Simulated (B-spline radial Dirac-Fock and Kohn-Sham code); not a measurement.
# Subshell photoionisation cross sections of Es⁶⁺ against photon energy

System: einsteinium as Es⁶⁺, 1s2 2s2 2p6 3s2 3p6 3d10 4s2 4p6 4d10 4f14 5s2 5p6 5d10 5f7 6s2 6p6.

Input file task.json (cfg lists n, l and occupation; rrms is the nuclear radius in fm):

```json
{"items": [{
  "Z": 99,
  "q": 6,
  "cfg": [[1, 0, 2], [2, 0, 2], [2, 1, 6], [3, 0, 2], [3, 1, 6], [3, 2, 10], [4, 0, 2], [4, 1, 6], [4, 2, 10], [4, 3, 14], [5, 0, 2], [5, 1, 6], [5, 2, 10], [5, 3, 7], [6, 0, 2], [6, 1, 6]],
  "A": 252,
  "rrms": 5.8505,
  "do": ["binding", "quiet", "photo", "scan"],
  "hv": [35.3, 88.6, 124.0, 125.0, 272.0, 294.0, 360.0, 721.0, 1010.0, 1120.0, 1320.0, 1580.0, 1900.0, 2170.0, 2920.0, 4390.0, 4870.0, 6160.0, 13300.0, 20900.0, 22900.0, 36200.0, 37300.0]
}]}
```

Run with: `python xray_run.py task.json out`

Method: a relativistic central-field model (Hartree-Slater potential of the initial state, Latter tail, multipole expansion of the photon field, Dirac-Fock thresholds). Computed with a radial atomic solver. Values are in kb per electron; a dash marks an energy below the computed threshold.

```csv
hν (eV),2p3/2,3p3/2,5d5/2,5f7/2,6s
124,–,–,–,999,–
125,–,–,–,964,–
272,–,–,35.5,13.1,14.6
294,–,–,30.8,19.1,13.3
360,–,–,27.8,34.1,10.4
721,–,–,24.7,30.3,4.17
1010,–,–,18.0,17.8,2.62
1120,–,–,15.9,14.5,2.25
1320,–,–,12.8,10.2,1.76
1580,–,–,9.75,6.72,1.35
1900,–,–,7.19,4.22,1.02
2170,–,–,5.69,2.96,0.824
2920,–,–,3.22,1.27,0.511
4390,–,–,1.32,0.351,0.261
4870,–,–,1.04,0.248,0.220
6160,–,11.4,0.582,0.110,0.148
13300,–,2.38,0.0679,0.00592,0.0370
20900,4.53,0.816,0.0163,0.000912,0.0155
22900,3.53,0.649,0.0121,0.000618,0.0129
36200,0.960,0.195,0.00253,8.40e-05,0.00508
37300,0.880,0.180,0.00228,7.35e-05,0.00477
```

At 37300 eV the multipoles beyond E1 give 9.6 % of 2p3/2, 9.3 % of 3p3/2, 23.7 % of 5d5/2, 38.4 % of 5f7/2, 0.4 % of 6s.

Run: 4.9 s of CPU time on 1 thread of Neoverse-V1 (shared host), peak memory 0.40 GiB.
